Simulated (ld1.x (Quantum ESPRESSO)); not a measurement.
# PW91 TM dataset for Nb, non-relativistic all-electron reference.

| Quantity | Value |
| --- | --- |
| Element | niobium |
| Generator | ld1.x (Quantum ESPRESSO) 7.5 |
| Type | norm-conserving Troullier–Martins (Kleinman–Bylander form) |
| Functional | PW91 |
| Relativity | non-relativistic |
| Frozen core | [Ar] 3d10 |
| Valence charge | 13 |
| Reference configuration | 4s2 4p6 4d4 5s1 5p0 |
| Partial waves | 4s (bound): rc 2.05 bohr; 4p (bound): rc 2.05 bohr; 4d (bound): rc 0.45 bohr |
| Local potential | the d channel |
| Core correction | a·sin(br)/r model core, default radius (core density twice the valence density) |

Occupied shells without a wave of their own: 5s. They enter only through the test configuration that unscreens the potential, and ld1.x also counts them in the model core charge.

All-electron outer shells of the reference configuration (PW91, non-relativistic, ld1.x):

```json
{"shell": "3d", "level (eV)": "-199.57", "outermost node (bohr)": "–", "outermost maximum (bohr)": "0.33"}
{"shell": "4s", "level (eV)": "-55.42", "outermost node (bohr)": "0.55", "outermost maximum (bohr)": "1.05"}
{"shell": "4p", "level (eV)": "-33.97", "outermost node (bohr)": "0.55", "outermost maximum (bohr)": "1.13"}
{"shell": "5s", "level (eV)": "-3.76", "outermost node (bohr)": "1.44", "outermost maximum (bohr)": "3.15"}
{"shell": "4d", "level (eV)": "-3.28", "outermost node (bohr)": "0.55", "outermost maximum (bohr)": "1.47"}
{"shell": "5p", "level (eV)": "-1.13", "outermost node (bohr)": "1.64", "outermost maximum (bohr)": "4.31"}
```

Problem. Does this generation succeed?

Solution. No. ld1.x (Quantum ESPRESSO) 7.5 stopped with "run_pseudo: Errors in PS-KS equation": the pseudo-atom solver did not find the valence states with the expected number of nodes, which is the usual sign of a ghost state. The 4d radius of 0.45 bohr lies inside the outermost node of the all-electron wave at 0.55 bohr. Before that it printed "Warning: n=3, l=2 expected 0 nodes, found 1".

Run time: the run behind this lasted 0.56 s of wall time on one thread (processor not recorded).
